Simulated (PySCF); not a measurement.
Ligand exchange on a metal centre used in film growth or etching (Ti CH3-SH). Isolated molecules, 0 K electronic values unless said otherwise. One relaxed conformer stands for each flexible species; it need not be the lowest.

The numbers are results of TPSSh-D3(BJ)/def2-TZVP // BP86-D3(BJ)/def2-SVP in PySCF, not measurements. All candidates: neutral, multiplicity 1. 

- HOMO–LUMO gap = 4.34 eV
- LUMO = -2.53 eV
- HOMO = -6.87 eV

**Question.** Identify which member has these values.
A. [Ti(CH3)2(SH)2]
B. [Ti(CH3)(SH)3]
C. [Ti(CH3)3(SH)]
D. [Ti(CH3)4]

**Answer.** C, [Ti(CH3)3(SH)]. The others give [Ti(CH3)4]: 4.77 eV, -2.01 eV, -6.78 eV; [Ti(CH3)(SH)3]: 4.00 eV, -3.17 eV, -7.17 eV; [Ti(CH3)2(SH)2]: 4.18 eV, -2.84 eV, -7.02 eV
